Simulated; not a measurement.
Neutral radium inside a hard spherical wall (all orbitals vanish at R), configuration held at [Rn] 7s2 and not refilled when levels cross. All-electron calculation, scalar-relativistic Kohn-Sham, PBE, spin-polarised, spherical densities, finite nucleus; Fermi nuclear charge, rms radius 5.7211 fm. Program: a radial shooting solver on a logarithmic mesh with Libxc functionals. Eigenvalues in eV for spin up, with the zero of energy where the potential of the charges vanishes at infinity; a dash marks a level that is unbound or too diffuse for the functional's potential to be trusted. A positive occupied level is held by the wall or, in an anion where self-interaction has pushed it up, behind a barrier. The pressure on the wall is -dE/dV.

R (bohr),E (hartree),kinetic (hartree),e(5d),e(6s),e(6p),e(7s),"e(6d, empty)","e(7p, empty)",pressure (GPa)
free,-24962.9489,28827.761,-69.224,-34.921,-16.590,-3.280,-1.316,-1.011,0
15,-24962.9488,28827.762,-69.216,-34.914,-16.582,-3.274,-1.307,-0.973,0.000609
12,-24962.9479,28827.771,-69.146,-34.845,-16.515,-3.221,-1.239,-0.799,0.0147
8,-24962.9160,28827.966,-68.202,-33.929,-15.642,-2.308,-0.336,1.083,1.02
7,-24962.8717,28828.181,-67.467,-33.228,-14.990,-1.356,0.444,2.817,3.18
6,-24962.7622,28828.666,-66.212,-32.071,-13.929,0.659,1.890,6.258,11.1
5,-24962.4570,28829.980,-63.708,-29.895,-11.924,5.460,4.932,13.779,47.8
4,-24961.4128,28834.345,-57.631,-24.965,-6.964,19.013,12.721,32.732,281
3.5,-24959.9760,28839.987,-51.583,-20.049,-1.396,34.813,21.414,53.065,789
3,-24956.7525,28851.812,-41.831,-11.295,9.433,65.242,38.003,90.200,2500
1.5,-24838.9356,29218.617,98.207,231.25,304.88,690.17,399.63,778.35,345000

Cost: 11 timed runs behind this needed 0.35 to 0.47 s of wall time each (median 0.4 s), on one thread (processor not recorded).
